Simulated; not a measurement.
Input (PBE/def2-TZVP):

Input:
```yaml
crystal:
  periodic: [false, false, false]
  atoms:
    - {symbol: Mn, position_ang: [-0.00000000, -0.00000000, -1.78229477]}
    - {symbol: I, position_ang: [0.00000000, 0.00000000, 0.84070508]}
basis:
  gaussian:
    orbitals: def2-TZVP
hamiltonian:
  xc: {name: PBE}
magnetization: {spin_polarized: true, initial_magnetization: 6}
relax: {f_tol: 0.003, max_steps: 100}
```

Output:

```
Functional definition: PBE
integrals: 0.03 GiB planned
809 factors; their error is unknown
mean field: 0.28 GiB planned
mean field evaluation 1: about -39358.2559 eV, gradient 1.3e2 eV
mean field evaluation 2: about -38885.0452 eV, gradient 3.0e2 eV
mean field evaluation 4: about -39408.5358 eV, gradient 3.7e1 eV
mean field evaluation 8: about -39415.5923 eV, gradient 7.6e-1 eV
mean field evaluation 16: about -39415.5879 eV, gradient 9.9e-5 eV
mean field -39415.58791463 eV, -1448.4961390177 hartree, gradient 2.3e-5 eV, S^2 12.004426; 0 other end points of the search recorded, 0 dependent functions left out
the calculation of the forces begins
reference -39415.58795002 eV, -1448.4961403180 hartree; 28, 22 occupied and 67, 73 virtual orbitals, 809 factors
relax step   1: F+E_penalty+E_count = -39415.58791463 eV  Δ(F+E_penalty+E_count) = +0.000e0 eV  max|allowed force component| = 2.439e-1 eV/Å  Δτ_max = 0.0000 Å  (31 SCF iters, accepted)
these checks for a lower state are left out or cut short: starts, cluster_reference, orbital_swaps, neighbouring_geometries, increment
integrals: 0.03 GiB planned
809 factors; their error is unknown
mean field: 0.28 GiB planned
mean field -39415.59224521 eV, -1448.4962981633 hartree, gradient 1.7e-5 eV, S^2 12.004459; 0 other end points of the search recorded, 0 dependent functions left out
the calculation of the forces begins
reference -39415.59228038 eV, -1448.4962994560 hartree; 28, 22 occupied and 67, 73 virtual orbitals, 809 factors
relax step   2: F+E_penalty+E_count = -39415.59224521 eV  Δ(F+E_penalty+E_count) = -4.331e-3 eV  max|allowed force component| = 6.793e-3 eV/Å  Δτ_max = 0.0178 Å  (31 SCF iters, accepted)
these checks for a lower state are left out or cut short: starts, cluster_reference, orbital_swaps, neighbouring_geometries, increment
integrals: 0.03 GiB planned
809 factors; their error is unknown
mean field: 0.28 GiB planned
mean field evaluation 32: about -39415.5922 eV, gradient 5.3e-5 eV
mean field -39415.59224827 eV, -1448.4962982759 hartree, gradient 5.3e-5 eV, S^2 12.004458; 0 other end points of the search recorded, 0 dependent functions left out
the calculation of the forces begins
reference -39415.59228345 eV, -1448.4962995688 hartree; 28, 22 occupied and 67, 73 virtual orbitals, 809 factors
relax step   3: F+E_penalty+E_count = -39415.59224827 eV  Δ(F+E_penalty+E_count) = -3.063e-6 eV  max|allowed force component| = 4.519e-4 eV/Å  Δτ_max = 0.0005 Å  (21 SCF iters, accepted)
integrals: 0.03 GiB planned
809 factors; their error is unknown
mean field: 0.28 GiB planned
mean field -39415.59224827 eV, -1448.4962982759 hartree, gradient 5.3e-5 eV, S^2 12.004458; 1 other end points of the search recorded, 0 dependent functions left out
the calculation of the forces begins
reference -39415.59228345 eV, -1448.4962995688 hartree; 28, 22 occupied and 67, 73 virtual orbitals, 809 factors
Total energy: -39415.59228345 eV, -1448.4962995688 hartree
Atom 0 at     0.000000    -0.000000    -1.764936 Å, force    -0.000000    -0.000000     0.000452 eV/Å
Atom 1 at    -0.000000     0.000000     0.823347 Å, force     0.000000     0.000000    -0.000452 eV/Å
Dipole moment:    -0.000000    -0.000000    -0.515864 e Å
```

The spin state was set by rule; other spins were not relaxed.
